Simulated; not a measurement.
Nudged elastic band run: C2H9BClN

input.yaml

```yaml
crystal:
  periodic: [false, false, false]
  atoms:
    - { symbol: B, position_ang: [0.00462, -0.3496, 0.374386] }
    - { symbol: C, position_ang: [0.042923, 0.450607, 1.756643] }
    - { symbol: H, position_ang: [-0.839915, 0.287862, 2.385638] }
    - { symbol: H, position_ang: [0.929205, 0.208722, 2.358709] }
    - { symbol: H, position_ang: [0.087797, 1.526267, 1.565381] }
    - { symbol: C, position_ang: [1.271157, -0.199342, -0.587793] }
    - { symbol: H, position_ang: [1.210147, -0.808207, -1.497329] }
    - { symbol: H, position_ang: [1.366661, 0.837738, -0.920756] }
    - { symbol: H, position_ang: [2.214631, -0.448639, -0.083701] }
    - { symbol: Cl, position_ang: [-1.62396, -0.04022, -0.564382] }
    - { symbol: "N", position_ang: [-0.158208, -1.944482, 0.730549] }
    - { symbol: H, position_ang: [-0.271981, -2.484116, -0.125128] }
    - { symbol: H, position_ang: [0.647946, -2.306877, 1.236301] }
    - { symbol: H, position_ang: [-0.989923, -2.095211, 1.29788] }
basis:
  gaussian: { orbitals: def2-mTZVP }
hamiltonian:
  xc: pbe0
neb:
  order_check: false
  images: 5
  f_tol: 0.03
  max_iterations: 60
  final_atoms:
    - { symbol: B, position_ang: [0.02876583, -1.05419429, -0.82422921] }
    - { symbol: C, position_ang: [-0.15859251, 0.5442877, 2.88435121] }
    - { symbol: H, position_ang: [-0.61149925, 0.6149937, 3.87330983] }
    - { symbol: H, position_ang: [0.89859084, 0.80328419, 2.95034505] }
    - { symbol: H, position_ang: [-0.66149136, 1.23269243, 2.20563181] }
    - { symbol: C, position_ang: [1.42526412, -0.35430279, -0.88820788] }
    - { symbol: H, position_ang: [2.24143461, -0.98476983, -0.52547515] }
    - { symbol: H, position_ang: [1.66345819, -0.05230004, -1.91252197] }
    - { symbol: H, position_ang: [1.42361187, 0.56524359, -0.29493276] }
    - { symbol: Cl, position_ang: [-1.42220928, -0.16513443, -1.40002514] }
    - { symbol: "N", position_ang: [-0.17438635, -2.34080429, -0.34110694] }
    - { symbol: H, position_ang: [-1.07888909, -2.78450606, -0.30633427] }
    - { symbol: H, position_ang: [0.57947876, -2.9168708, -0.00107632] }
    - { symbol: H, position_ang: [-0.26243639, -0.47311709, 2.50666974] }
  initial_path:
    images:
      - { positions_ang: [[0.00462, -0.3496, 0.374386], [0.042923, 0.450607, 1.756643], [-0.839915, 0.287862, 2.385638], [0.929205, 0.208722, 2.358709], [0.087797, 1.526267, 1.565381], [1.271157, -0.199342, -0.587793], [1.210147, -0.808207, -1.497329], [1.366661, 0.837738, -0.920756], [2.214631, -0.448639, -0.083701], [-1.62396, -0.04022, -0.564382], [-0.158208, -1.944482, 0.730549], [-0.271981, -2.484116, -0.125128], [0.647946, -2.306877, 1.236301], [-0.989923, -2.095211, 1.29788]] }
      - { positions_ang: [[-0.0003755, -0.2438004, 0.24180999], [0.03164965, 0.32311189, 1.81242141], [-0.88791747, 0.11521631, 2.36385169], [0.88171594, -0.06633159, 2.3466329], [0.13706169, 1.38686564, 1.78996984], [1.30314491, -0.15343016, -0.67076208], [1.374903, -0.909586, -1.3170108], [1.31654023, 0.68991192, -1.22631161], [2.1889917, -0.12818065, -0.14959384], [-1.62607544, -0.05805016, -0.68800689], [-0.18072273, -1.87679959, 0.70402304], [-0.39498225, -2.49044187, -0.06946352], [0.45393333, -2.19094263, 1.37304207], [-0.70676707, -1.76304072, 1.41579581]] }
      - { positions_ang: [[-0.005371, -0.1380008, 0.10923398], [0.0203763, 0.19561679, 1.86819983], [-0.93591995, -0.05742939, 2.34206538], [0.83422688, -0.34138519, 2.33455681], [0.18632638, 1.24746429, 2.01455867], [1.33513283, -0.10751832, -0.75373116], [1.53965901, -1.01096499, -1.1366926], [1.26641947, 0.54208584, -1.53186722], [2.16335239, 0.19227771, -0.21548668], [-1.62819087, -0.07588031, -0.81163178], [-0.20323745, -1.80911719, 0.67749707], [-0.5179835, -2.49676775, -0.01379905], [0.25992066, -2.07500825, 1.50978313], [-0.42361114, -1.43087044, 1.53371162]] }
      - { positions_ang: [[-0.01036651, -0.03220119, -0.02334204], [0.00910296, 0.06812168, 1.92397824], [-0.98392242, -0.23007508, 2.32027906], [0.78673782, -0.61643878, 2.32248071], [0.23559106, 1.10806293, 2.23914751], [1.36712074, -0.06160648, -0.83670024], [1.70441501, -1.11234399, -0.9563744], [1.2162987, 0.39425975, -1.83742282], [2.13771309, 0.51273606, -0.28137952], [-1.63030631, -0.09371047, -0.93525667], [-0.22575218, -1.74143478, 0.65097111], [-0.64098475, -2.50309362, 0.04186543], [0.06590799, -1.95907388, 1.6465242], [-0.14045521, -1.09870016, 1.65162743]] }
      - { positions_ang: [[0.00267761, -0.37286556, -0.29030443], [-0.04679553, 0.22684369, 2.24410256], [-0.85978137, 0.05161452, 2.83795598], [0.82402216, -0.14319779, 2.53176882], [-0.06343641, 1.1496061, 2.22797561], [1.38650187, -0.15917192, -0.85386945], [1.88342155, -1.06981927, -0.81274132], [1.36535186, 0.24540649, -1.86245587], [1.89967935, 0.53023857, -0.28589727], [-1.56094063, -0.11751846, -1.09017949], [-0.20863024, -1.94122462, 0.32027843], [-0.78695287, -2.59689777, -0.07420114], [0.23709825, -2.27833952, 1.09732403], [-0.1811156, -0.89017247, 1.93664153]] }
      - { positions_ang: [[0.01572172, -0.71352993, -0.55726682], [-0.10269402, 0.38556569, 2.56422689], [-0.73564031, 0.33330411, 3.3556329], [0.8613065, 0.3300432, 2.74105694], [-0.36246389, 1.19114927, 2.21680371], [1.40588299, -0.25673736, -0.87103867], [2.06242808, -1.02729455, -0.66910823], [1.51440503, 0.09655323, -1.88748892], [1.66164561, 0.54774108, -0.29041501], [-1.49157495, -0.14132644, -1.24510232], [-0.19150829, -2.14101445, -0.01041425], [-0.93292098, -2.69070192, -0.1902677], [0.4082885, -2.59760516, 0.54812385], [-0.22177599, -0.68164478, 2.22165563]] }
      - { positions_ang: [[0.02876583, -1.05419429, -0.82422921], [-0.15859251, 0.5442877, 2.88435121], [-0.61149925, 0.6149937, 3.87330983], [0.89859084, 0.80328419, 2.95034505], [-0.66149136, 1.23269243, 2.20563181], [1.42526412, -0.35430279, -0.88820788], [2.24143461, -0.98476983, -0.52547515], [1.66345819, -0.05230004, -1.91252197], [1.42361187, 0.56524359, -0.29493276], [-1.42220928, -0.16513443, -1.40002514], [-0.17438635, -2.34080429, -0.34110694], [-1.07888909, -2.78450606, -0.30633427], [0.57947876, -2.9168708, -0.00107632], [-0.26243639, -0.47311709, 2.50666974]] }
```

Run as:

```bash
$ dft run input.yaml --threads 4 --pin off --max-ram 5120MiB --backend cpu --events-out ev --progress --plain --runs-dir out
```

Output, in part (warnings, iteration lines, the closing report on the highest movable image, with atoms numbered from 0):

```
NEB end point (image 0): max|allowed force component| = 8.325e-3 eV/Å (the criterion of neb.relax_end_points is 1.000e-2)
NEB end point (image 6): max|allowed force component| = 1.825e-2 eV/Å (the criterion of neb.relax_end_points is 1.000e-2)
NEB iter   1: max|band force component| = 1.011e1 eV/Å  barrier→ = 7.9678 eV  barrier← = 8.3324 eV  Δτ_max = 0.1982 Å  (184 SCF iters)
NEB iter   2: max|band force component| = 3.755e0 eV/Å  barrier→ = 5.4566 eV  barrier← = 5.8212 eV  Δτ_max = 0.2000 Å  (146 SCF iters)
NEB iter   3: max|band force component| = 3.343e0 eV/Å  barrier→ = 4.1607 eV  barrier← = 4.5252 eV  Δτ_max = 0.2000 Å  (143 SCF iters)
NEB iter   4: max|band force component| = 1.617e0 eV/Å  barrier→ = 3.2761 eV  barrier← = 3.6406 eV  Δτ_max = 0.1988 Å  (138 SCF iters)
NEB iter   5: max|band force component| = 1.315e0 eV/Å  barrier→ = 2.7046 eV  barrier← = 3.0691 eV  Δτ_max = 0.2000 Å  (139 SCF iters)
NEB iter   6: max|band force component| = 1.062e0 eV/Å  barrier→ = 2.4764 eV  barrier← = 2.8410 eV  Δτ_max = 0.2000 Å  (139 SCF iters)
NEB iter   7: max|band force component| = 1.140e0 eV/Å  barrier→ = 2.4251 eV  barrier← = 2.7896 eV  Δτ_max = 0.1010 Å  (138 SCF iters)
NEB iter   8: max|band force component| = 1.830e0 eV/Å  barrier→ = 2.2728 eV  barrier← = 2.6373 eV  Δτ_max = 0.0501 Å  (141 SCF iters)
NEB iter   9: max|band force component| = 1.285e0 eV/Å  barrier→ = 2.0328 eV  barrier← = 2.3974 eV  Δτ_max = 0.0999 Å  (141 SCF iters)
NEB iter  10: max|band force component| = 1.537e0 eV/Å  barrier→ = 1.7190 eV  barrier← = 2.0836 eV  Δτ_max = 0.2000 Å  (140 SCF iters)
NEB iter  11: max|band force component| = 3.360e0 eV/Å  barrier→ = 1.3200 eV  barrier← = 1.6845 eV  Δτ_max = 0.0999 Å  (136 SCF iters)
NEB iter  12: max|band force component| = 1.477e0 eV/Å  barrier→ = 0.8512 eV  barrier← = 1.2158 eV  Δτ_max = 0.1994 Å  (140 SCF iters)
NEB iter  13: max|band force component| = 1.474e0 eV/Å  barrier→ = 0.5549 eV  barrier← = 0.9195 eV  Δτ_max = 0.1989 Å  (136 SCF iters)
NEB iter  14: max|band force component| = 1.145e0 eV/Å  barrier→ = 0.6551 eV  barrier← = 1.0196 eV  CI = image 4  Δτ_max = 0.1977 Å  (138 SCF iters)
NEB iter  15: max|band force component| = 1.971e0 eV/Å  barrier→ = 0.9967 eV  barrier← = 1.3613 eV  CI = image 4  Δτ_max = 0.0991 Å  (138 SCF iters)
NEB iter  16: max|band force component| = 2.288e0 eV/Å  barrier→ = 1.3807 eV  barrier← = 1.7453 eV  CI = image 4  Δτ_max = 0.1984 Å  (133 SCF iters)
NEB iter  17: max|band force component| = 1.959e0 eV/Å  barrier→ = 1.6301 eV  barrier← = 1.9946 eV  CI = image 4  Δτ_max = 0.2000 Å  (131 SCF iters)
NEB iter  18: max|band force component| = 1.808e0 eV/Å  barrier→ = 1.8919 eV  barrier← = 2.2565 eV  CI = image 4  Δτ_max = 0.2000 Å  (133 SCF iters)
NEB iter  19: max|band force component| = 1.353e0 eV/Å  barrier→ = 1.9942 eV  barrier← = 2.3587 eV  CI = image 4  Δτ_max = 0.2000 Å  (141 SCF iters)
NEB iter  20: max|band force component| = 8.162e-1 eV/Å  barrier→ = 2.1975 eV  barrier← = 2.5620 eV  CI = image 4  Δτ_max = 0.2000 Å  (132 SCF iters)
NEB iter  21: max|band force component| = 1.164e0 eV/Å  barrier→ = 2.2102 eV  barrier← = 2.5747 eV  CI = image 4  Δτ_max = 0.1732 Å  (137 SCF iters)
NEB iter  22: max|band force component| = 3.961e-1 eV/Å  barrier→ = 2.0983 eV  barrier← = 2.4629 eV  CI = image 4  Δτ_max = 0.0640 Å  (132 SCF iters)
NEB iter  23: max|band force component| = 2.447e-1 eV/Å  barrier→ = 2.0820 eV  barrier← = 2.4465 eV  CI = image 4  Δτ_max = 0.0364 Å  (128 SCF iters)
NEB iter  24: max|band force component| = 2.105e-1 eV/Å  barrier→ = 2.0754 eV  barrier← = 2.4399 eV  CI = image 4  Δτ_max = 0.0340 Å  (119 SCF iters)
NEB iter  25: max|band force component| = 8.675e-2 eV/Å  barrier→ = 2.0730 eV  barrier← = 2.4375 eV  CI = image 4  Δτ_max = 0.0150 Å  (127 SCF iters)
NEB iter  26: max|band force component| = 4.706e-2 eV/Å  barrier→ = 2.0720 eV  barrier← = 2.4365 eV  CI = image 4  Δτ_max = 0.0271 Å  (105 SCF iters)
NEB iter  27: max|band force component| = 4.533e-2 eV/Å  barrier→ = 2.0711 eV  barrier← = 2.4356 eV  CI = image 4  Δτ_max = 0.0147 Å  (116 SCF iters)
NEB iter  28: max|band force component| = 3.569e-2 eV/Å  barrier→ = 2.0708 eV  barrier← = 2.4353 eV  CI = image 4  Δτ_max = 0.0151 Å  (106 SCF iters)
NEB iter  29: max|band force component| = 2.132e-2 eV/Å  barrier→ = 2.0705 eV  barrier← = 2.4350 eV  CI = image 4  Δτ_max = 0.0000 Å  (243 SCF iters)
Total energy: -16902.19238881 eV, -621.1441135714 hartree
Atom 0 at    -0.041910    -0.485000     0.176592 Å, force     0.008824     0.005793     0.026569 eV/Å
Atom 1 at     0.023822     0.110585     1.931310 Å, force     0.001596    -0.003881    -0.004224 eV/Å
Atom 2 at    -0.871564     0.073074     2.557451 Å, force    -0.001383    -0.000683    -0.003563 eV/Å
Atom 3 at     0.916283    -0.096766     2.528270 Å, force     0.002331     0.000373     0.007358 eV/Å
Atom 4 at     0.109823     1.138410     1.581961 Å, force     0.004982    -0.000540     0.005195 eV/Å
Atom 5 at     1.342445    -0.125922    -0.496000 Å, force    -0.003029    -0.006939    -0.006290 eV/Å
Atom 6 at     2.193139    -0.580423     0.024486 Å, force     0.000601     0.000247    -0.000725 eV/Å
Atom 7 at     1.357067    -0.494958    -1.527169 Å, force     0.003827    -0.000042    -0.000684 eV/Å
Atom 8 at     1.524455     0.950222    -0.539384 Å, force    -0.005299    -0.000735     0.001241 eV/Å
Atom 9 at    -1.550108     0.304244    -0.533167 Å, force    -0.019768     0.000391    -0.018693 eV/Å
Atom 10 at    -0.260671    -2.008328     0.423912 Å, force     0.016601     0.018793    -0.000626 eV/Å
Atom 11 at    -1.192469    -2.364728     0.262812 Å, force     0.002173     0.000030    -0.001603 eV/Å
Atom 12 at     0.453060    -2.633174     0.074701 Å, force    -0.012055    -0.009892    -0.000214 eV/Å
Atom 13 at    -0.112271    -1.152733     1.460622 Å, force     0.000599    -0.002915    -0.003742 eV/Å
Dipole moment:     0.297109    -0.465960     0.309132 e Å
```

The forces met the threshold. The profile has 2 maxima (images 1, 4) with wells between them (image 2): this band takes more than one step, which may be the mechanism or a detour left from its start path. Neighbouring images differ by up to 2.3 eV, so the band resolves the path poorly. A vibrational analysis at the climbing image gives one clearly imaginary mode, 1477i cm⁻¹: a first-order saddle point. The orbitals stay closed-shell, which can raise the energy where a bond breaks towards radicals; this wasn't checked here.

Final band (atoms are numbered from 1 in the order of the input):

| image | path coordinate (Å) | energy (eV) | B1–C2 (Å) | N11–H14 (Å) | C2–H14 (Å) |
| --- | --- | --- | --- | --- | --- |
| 0 | 0.00 | 0.00 | 1.60 | 1.02 | 2.79 |
| 1 | 1.39 | 0.10 | 1.60 | 1.02 | 2.78 |
| 2 | 2.78 | 0.03 | 1.60 | 1.02 | 2.84 |
| 3 | 4.17 | 0.07 | 1.60 | 1.02 | 2.54 |
| 4 | 5.56 | 2.07 | 1.85 | 1.35 | 1.36 |
| 5 | 7.38 | -0.27 | 3.23 | 2.55 | 1.09 |
| 6 | 9.21 | -0.36 | 4.04 | 3.41 | 1.09 |

The run took 5.1 min on 4 threads of Arm Neoverse V1 (shared host), peak memory 0.31 GiB.
